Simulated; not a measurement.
Sr VI, 33 electrons, occupied as [Ar] 3d10 4s2 4p3.

All-electron calculation, Dirac Kohn-Sham, PBE, spin-unpolarised, spherical densities, finite nucleus; open shells are shared between the two j in proportion to 2j + 1; Fermi nuclear charge, rms radius 4.224 fm. Program: a radial shooting solver on a logarithmic mesh with Libxc functionals.

Energy parts (eV):
| part | energy |
|---|---|
| total | -86336.191 |
| kinetic | 88939.924 |
| electron-nucleus | -206183.782 |
| Hartree | 33712.585 |
| exchange-correlation | -2804.919 |

Orbitals (lengths in bohr, moments of r in powers of bohr; <r^-3> diverges for s and p1/2; r(90%) holds 90 % of the orbital's charge):
| orbital | occ. | eigenvalue (eV) | r(90%) | <r^-3> | <r^4> |
|---|---|---|---|---|---|
| 1s1/2 | 2 | -15999.35 | 0.0701 | - | 0.00001103 |
| 2s1/2 | 2 | -2224.272 | 0.267 | - | 0.002119 |
| 2p1/2 | 2 | -2030.444 | 0.241 | - | 0.001434 |
| 2p3/2 | 4 | -1962.006 | 0.247 | 1713 | 0.001573 |
| 3s1/2 | 2 | -399.9179 | 0.729 | - | 0.1202 |
| 3p1/2 | 2 | -329.4608 | 0.745 | - | 0.1308 |
| 3p3/2 | 4 | -318.9328 | 0.760 | 266.4 | 0.1418 |
| 3d3/2 | 4 | -195.2449 | 0.798 | 36.52 | 0.1763 |
| 3d5/2 | 6 | -193.3988 | 0.804 | 35.13 | 0.1811 |
| 4s1/2 | 2 | -99.9109 | 1.84 | - | 4.891 |
| 4p1/2 | 1 | -80.7779 | 2.02 | - | 7.079 |
| 4p3/2 | 2 | -79.2650 | 2.05 | 38.59 | 7.530 |

The highest occupied level is 4p3/2 at -79.265 eV. The electron density at the nucleus is 6.1e+04 e/bohr^3.

Run time: the run behind this took 0.1 s on one thread (processor not recorded).
